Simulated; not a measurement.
OsCO tetrapyrazinoporphyrazine (C25H8N16OOs), 51 atoms. Hardware: 2 threads of AMD EPYC 7R13 on a shared host and a share (18 GiB) of an NVIDIA H100 80GB HBM3.

In the def2 sets Os takes a core potential; there is no spin–orbit coupling. Single mean-field runs in def2-SVP, def2-mTZVP are fitted with def2-universal-jkfit.

**Question.** How many basis functions does each of these runs have, and roughly what does it cost? LDA (SPW92)/def2-SVP, charge -1 doublet at the geometry of the charge 0 singlet, energy, from earlier orbitals; PBE with 10 % exact exchange/def2-SVP, charge 0 triplet, energy, from earlier orbitals; PBE with 5 % exact exchange/def2-SVP, charge 0 triplet, energy, from earlier orbitals; B3LYP-D4/def2-SVP, charge -1 doublet at the geometry of the charge 0 singlet, energy, from earlier orbitals; LDA (SPW92)/def2-SVP, charge 1 doublet at the geometry of the charge 0 singlet, energy, from earlier orbitals; PBE with 35 % exact exchange/def2-SVP, charge 0 triplet, energy, from earlier orbitals; PBE with 5 % exact exchange/def2-SVP, charge 0 singlet, energy, from earlier orbitals; B3LYP-D4/def2-SVP, charge 1 doublet at the geometry of the charge 0 singlet, energy, from earlier orbitals; LDA (SPW92)/def2-SVP, charge 0 singlet, energy and forces, from earlier orbitals; B3LYP-D4/def2-SVP, charge 0 singlet, energy, from earlier orbitals; PBE with 35 % exact exchange/def2-SVP, charge 0 singlet, energy, from earlier orbitals; r2SCAN-D4/def2-mTZVP, charge 0 singlet, energy, from earlier orbitals.

**Answer.** Other jobs shared the machine, so times can vary by a factor of up to 3. A dash marks memory too small to be measured apart from the calling script's.

| run | functions | fitting or Cholesky vectors | wall time | peak host memory (GiB) |
| --- | --- | --- | --- | --- |
| PBE with 5 % exact exchange/def2-SVP, charge 0 singlet, energy, from earlier orbitals | 660 | 3555 | 4.7 s | – |
| B3LYP-D4/def2-SVP, charge 0 singlet, energy, from earlier orbitals | 660 | 3555 | 4.8 s | – |
| PBE with 35 % exact exchange/def2-SVP, charge 0 singlet, energy, from earlier orbitals | 660 | 3555 | 4.8 s | – |
| LDA (SPW92)/def2-SVP, charge 0 singlet, energy and forces, from earlier orbitals | 660 | 3555 | 6.5 s | 1.2 |
| r2SCAN-D4/def2-mTZVP, charge 0 singlet, energy, from earlier orbitals | 863 | 3555 | 7 s | 1.3 |
| LDA (SPW92)/def2-SVP, charge -1 doublet at the geometry of the charge 0 singlet, energy, from earlier orbitals | 660 | 3555 | 8.1 s | 1.3 |
| LDA (SPW92)/def2-SVP, charge 1 doublet at the geometry of the charge 0 singlet, energy, from earlier orbitals | 660 | 3555 | 10 s | 1.3 |
| PBE with 5 % exact exchange/def2-SVP, charge 0 triplet, energy, from earlier orbitals | 660 | 3555 | 11 s | 1.4 |
| B3LYP-D4/def2-SVP, charge -1 doublet at the geometry of the charge 0 singlet, energy, from earlier orbitals | 660 | 3555 | 11 s | 1.4 |
| B3LYP-D4/def2-SVP, charge 1 doublet at the geometry of the charge 0 singlet, energy, from earlier orbitals | 660 | 3555 | 12 s | 1.3 |
| PBE with 10 % exact exchange/def2-SVP, charge 0 triplet, energy, from earlier orbitals | 660 | 3555 | 15 s | 1.4 |
| PBE with 35 % exact exchange/def2-SVP, charge 0 triplet, energy, from earlier orbitals | 660 | 3555 | 24 s | 1.4 |
